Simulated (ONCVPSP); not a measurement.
# Before and after: ONCV potential for Fr (Z = 87)

Fr, optimised norm-conserving Vanderbilt (ONCV), made with ONCVPSP 4.0.1 (PBE, scalar-relativistic). Core [Xe] 4f14 5d10, reference 6s2 6p6 7s1. Waves: 6s+7s: rc 2.85 bohr, ncon 4, nbas 9, qcut 3.9 1/bohr, 2 projectors; 6p: rc 3.15 bohr, ncon 4, nbas 7, qcut 3.6 1/bohr, 1 projector; d scattering state at 0.18 Ha: rc 2.80 bohr, ncon 4, nbas 7, qcut 3.2 1/bohr, 2 projectors, debl 1 Ha. Local part: polynomial inside 2.00 bohr (lpopt 2, dvloc0 -1 Ha). Core correction: polynomial model core, fcfact 0.75.

Change: s: qcut 4.9; p: qcut 4.5; d: qcut 4.

Cutoffs: the cutoffs (Ha) at which the residual kinetic energy of the hardest occupied pseudo-wave falls to 1 and 0.1 mHa per electron; they do not see the model core or the augmentation charge, which bear on the density cutoff. Errors are all-electron minus pseudo energies relative to the spin-unpolarised reference configuration.

Problem. Predict the effect on cutoff, ghosts and configuration errors.

Solution. The potential gets harder (5.2 Ha and 6.5 Ha → 7.1 Ha and 8.6 Ha); of the 4 tests that both files solve, the error grows in 0 and shrinks in 1 by more than 15 % and 0.3 meV (median size 7.6 → 7.1 meV); neither file shows a bound ghost.

```tsv
quantity	base	changed
cutoff, loose	5.2 Ha	7.1 Ha
cutoff, tight	6.5 Ha	8.6 Ha
loose cutoff by channel	s 5.2 Ha, p 3.1 Ha	s 7.1 Ha, p 4.1 Ha
bound ghosts	none	none
GHOST(+) flags under 300 eV	s at 74.4 eV	none
error for 6s2 6p6 7s0, meV [ΔE 4.04 eV]	-0.5	-0.4
error for 6s2 6p6 7s0.5, meV [ΔE 1.53 eV]	-0.2	-0.1
error for 6s2 6p6 7s0 7p1, meV [ΔE 1.61 eV]	+19	+16
error for 6s2 6p5 7s1, meV [ΔE 16.28 eV]	-15	-14
s: phases at 2.90 bohr within 0.05 rad from the reference energy up to (Ha; the scan ends near 5)	2.2	2.8
p: phases at 3.19 bohr within 0.05 rad from the reference energy up to (Ha; the scan ends near 5)	0.2	0.2
d: phases at 2.85 bohr within 0.05 rad from the reference energy up to (Ha; the scan ends near 5)	2.2	2.2
rms error of d²Exc/dni dnj with the model core, mHa	1.55	1.04
```

Time and hardware: two timed runs behind this took 4.7 s of wall time each, on one thread (processor not recorded).
